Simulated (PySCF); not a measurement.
Gas-phase reaction: 2 CF3Br → Br2 + 2 CF2 + 2 F

Method: PySCF energies plus ideal-gas RRHO corrections (1 bar). † marks an energy on the PBE0/def2-TZVP geometry and frequencies; other levels use their own. CCSD(T) freezes the core. 6-31G* has spherical d functions here. Open shells (unrestricted): F (multiplicity 2, electronic degeneracy 6); the rest are closed-shell singlets. Spin-orbit splitting is ignored; it lowers the true energy and changes the entropy of F. B3LYP is the form with VWN-RPA correlation. Br: all electrons, no relativistic terms. CCSD(T) isn't extrapolated to the basis-set limit; its ΔH°(298 K) is 1071.8 kJ in def2-SVP and 1083.5 kJ in def2-TZVPP. The harmonic model lacks anharmonicity and excited electronic states, which grow with temperature; levels with a mode under 35 cm⁻¹ are left out.

ΔH° and ΔS° at 298 K: B3LYP/def2-TZVP† 1070 kJ, 452 J/K; BLYP/def2-TZVP† 1057 kJ, 452 J/K; CCSD(T)/def2-SVP† 1072 kJ, 452 J/K; HF/6-31G* 812 kJ, 457 J/K.

Q: With the heat capacities included, give log10 K (1 bar) at 500, 1000, 1200, 1600, 2500 K from B3LYP/def2-TZVP†, BLYP/def2-TZVP†, CCSD(T)/def2-SVP†, HF/6-31G*.

A: 
| T (K) | B3LYP/def2-TZVP† | BLYP/def2-TZVP† | CCSD(T)/def2-SVP† | HF/6-31G* |
|---|---|---|---|---|
| 500 | -88.1 | -86.7 | -88.3 | -60.8 |
| 1000 | -32.2 | -31.5 | -32.3 | -18.4 |
| 1200 | -22.9 | -22.4 | -23.0 | -11.3 |
| 1600 | -11.4 | -11.0 | -11.5 | -2.6 |
| 2500 | 0.9 | 1.2 | 0.9 | 6.8 |
